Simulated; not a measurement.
The numbers below are computed, except where a source is named.
Species: neutral darmstadtium. Configuration: [Rn] 5f14 6d9 7s1 (a chosen configuration; the ground configuration is not known).

Level of theory: Dirac Kohn-Sham, BLYP, spin-unpolarised, spherical densities, finite nucleus; open shells are shared between the two j in proportion to 2j + 1; Fermi nuclear charge, rms radius 6.05 fm (estimated from 0.836 A^(1/3) + 0.57 fm) (a radial shooting solver on a logarithmic mesh with Libxc functionals).

Energy parts (eV):
| part | energy |
|---|---|
| total | -1226243.98 |
| kinetic | 1715191.28 |
| electron-nucleus | -3363487.28 |
| Hartree | 440537.49 |
| exchange-correlation | -18485.47 |

Orbitals (lengths in bohr, moments of r in powers of bohr; <r^-3> diverges for s and p1/2):
orbital	occ.	eigenvalue (eV)	<r^-3>	<r^2>	<r>	<1/r>
1s1/2	2	-182204.0	-	0.0001504	0.01017	177.5
2s1/2	2	-36682.11	-	0.002141	0.04172	47.26
2p1/2	2	-35726.10	-	0.001388	0.03253	47.81
2p3/2	4	-25939.68	69100	0.002537	0.04556	28.14
3s1/2	2	-9768.499	-	0.01411	0.1103	16.64
3p1/2	2	-9298.812	-	0.01234	0.1021	16.67
3p3/2	4	-6943.352	18610	0.01831	0.1253	11.44
3d3/2	4	-6201.597	3369	0.01342	0.1069	11.34
3d5/2	6	-5789.657	2277	0.01495	0.1133	10.53
4s1/2	2	-2752.730	-	0.06356	0.2368	7.087
4p1/2	2	-2523.578	-	0.06174	0.2324	7.012
4p3/2	4	-1857.803	5406	0.08600	0.2750	5.230
4d3/2	4	-1499.280	953.8	0.08192	0.2666	5.062
4d5/2	6	-1389.624	621.9	0.08889	0.2781	4.773
4f5/2	6	-918.4707	168.1	0.07670	0.2577	4.557
4f7/2	8	-886.4676	152.8	0.07978	0.2631	4.449
5s1/2	2	-694.1276	-	0.2480	0.4706	3.266
5p1/2	2	-592.7632	-	0.2580	0.4790	3.164
5p3/2	4	-405.1822	1515	0.3571	0.5640	2.472
5d3/2	4	-257.1117	239.3	0.4076	0.5996	2.265
5d5/2	6	-230.2750	152.6	0.4437	0.6257	2.146
6s1/2	2	-116.9636	-	1.067	0.9783	1.428
6p1/2	2	-81.7393	-	1.239	1.052	1.312
5f5/2	6	-57.7090	29.23	0.6489	0.7450	1.751
5f7/2	8	-52.3505	26.00	0.6826	0.7637	1.704
6p3/2	4	-45.2103	271.8	1.895	1.298	1.009
7s1/2	1	-7.9529	-	8.127	2.669	0.4798
6d3/2	3.6	-7.1847	23.01	4.011	1.842	0.7113
6d5/2	5.4	-4.7801	12.86	4.998	2.040	0.6439
7p1/2	0	-2.3126	-	16.20	3.700	0.3467

The highest occupied level is 6d5/2 at -4.780 eV. Summed over all electrons, <r^2> = 80.68 bohr^2, which gives a Langevin (diamagnetic) susceptibility term of -63.9 x 10^-6 cm^3/mol. The electron density at the nucleus is 2.918e+07 e/bohr^3. The density falls to 0.001 e/bohr^3 at r = 4.48 bohr.

Run time: the run behind this took 0.43 s of wall time on one thread (processor not recorded).
